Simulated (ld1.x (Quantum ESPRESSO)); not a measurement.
**Cutoff test, Np, TM**

```json
{"Element": "neptunium (Np)", "Generator": "ld1.x (Quantum ESPRESSO) 7.5", "Type": "norm-conserving Troullier–Martins (Kleinman–Bylander form)", "Functional": "PBE", "Relativity": "scalar-relativistic", "Frozen core": "[Xe] 4f14 5d10 6s2", "Valence charge": "13", "Reference configuration": "5f4 6p6 6d1 7s2 7p0", "Partial waves": "7s (bound): rc 2.75 bohr; 6p (bound): rc 3.05 bohr; 6d (bound): rc 3.65 bohr; 5f (bound): rc 1.65 bohr", "Local potential": "all-electron potential smoothed inside 2.80 bohr (lloc = -1)", "Core correction": "a·sin(br)/r model core, default radius (core density twice the valence density)"}
```

The pseudo-atom Hamiltonian at the reference potential is diagonalised in spherical Bessel functions j_l(qr) that vanish at 20 bohr, with q² up to the cutoff. All-electron valence levels (Ry): 7s -0.3163, 6p -1.7634, 7p -0.0836, 6d -0.1663, 5f -0.3140.

Q: How do the lowest levels (Ry) of each channel move with the cutoff, and are there ghosts?

A:

```json
{"cutoff (Ry)": "8", "s #1": "-1.6681", "s #2": "-0.3129", "s #3": "-0.0014", "p #1": "-1.7590", "p #2": "-0.2168", "p #3": "0.0159", "p #4": "0.1236", "d #1": "-0.1609", "d #2": "0.0496", "f #1": "0.0943", "f #2": "0.2016", "Σ f·Δε (mRy)": "1671.6"}
{"cutoff (Ry)": "15", "s #1": "-1.8438", "s #2": "-0.3152", "s #3": "-0.0015", "p #1": "-2.6716", "p #2": "-1.7630", "p #3": "-0.0505", "p #4": "0.0649", "d #1": "-0.1663", "d #2": "0.0491", "f #1": "0.0942", "f #2": "0.2012", "Σ f·Δε (mRy)": "1637.3"}
{"cutoff (Ry)": "25", "s #1": "-1.8448", "s #2": "-0.3161", "s #3": "-0.0017", "p #1": "-3.1100", "p #2": "-1.7634", "p #3": "-0.0535", "p #4": "0.0634", "d #1": "-0.1663", "d #2": "0.0491", "f #1": "0.0942", "f #2": "0.2006", "Σ f·Δε (mRy)": "1633.0"}
{"cutoff (Ry)": "40", "s #1": "-1.8458", "s #2": "-0.3163", "s #3": "-0.0017", "p #1": "-3.1138", "p #2": "-1.7634", "p #3": "-0.0535", "p #4": "0.0633", "d #1": "-0.1663", "d #2": "0.0491", "f #1": "0.0938", "f #2": "0.1951", "Σ f·Δε (mRy)": "1631.3"}
{"cutoff (Ry)": "50", "s #1": "-1.8459", "s #2": "-0.3163", "s #3": "-0.0017", "p #1": "-3.1138", "p #2": "-1.7634", "p #3": "-0.0535", "p #4": "0.0633", "d #1": "-0.1663", "d #2": "0.0491", "f #1": "0.0396", "f #2": "0.0967", "Σ f·Δε (mRy)": "1414.2"}
{"cutoff (Ry)": "70", "s #1": "-1.8460", "s #2": "-0.3163", "s #3": "-0.0018", "p #1": "-3.1138", "p #2": "-1.7634", "p #3": "-0.0535", "p #4": "0.0633", "d #1": "-0.1663", "d #2": "0.0491", "f #1": "-0.2544", "f #2": "0.0948", "Σ f·Δε (mRy)": "238.2"}
{"cutoff (Ry)": "100", "s #1": "-1.8460", "s #2": "-0.3163", "s #3": "-0.0018", "p #1": "-3.1138", "p #2": "-1.7634", "p #3": "-0.0535", "p #4": "0.0633", "d #1": "-0.1663", "d #2": "0.0491", "f #1": "-0.3131", "f #2": "0.0947", "Σ f·Δε (mRy)": "3.3"}
{"cutoff (Ry)": "140", "s #1": "-1.8460", "s #2": "-0.3163", "s #3": "-0.0018", "p #1": "-3.1138", "p #2": "-1.7634", "p #3": "-0.0535", "p #4": "0.0633", "d #1": "-0.1663", "d #2": "0.0491", "f #1": "-0.3139", "f #2": "0.0947", "Σ f·Δε (mRy)": "0.3"}
{"cutoff (Ry)": "400", "s #1": "-1.8460", "s #2": "-0.3163", "s #3": "-0.0018", "p #1": "-3.1138", "p #2": "-1.7634", "p #3": "-0.0535", "p #4": "0.0633", "d #1": "-0.1663", "d #2": "0.0491", "f #1": "-0.3140", "f #2": "0.0947", "Σ f·Δε (mRy)": "0.0"}
```

Result: ghost states, extra bound levels that the all-electron valence spectrum of the same l lacks: p at -42.4 eV, s at -25.1 eV (a true bound ghost makes a file unfit for plane-wave use); 10 mRy is reached at 100 Ry and 1 mRy at 110 Ry.

3 of 7 tests not solved or not reliable.

Run time: the calculation behind this took 2.9 s of wall time on one thread (processor not recorded).
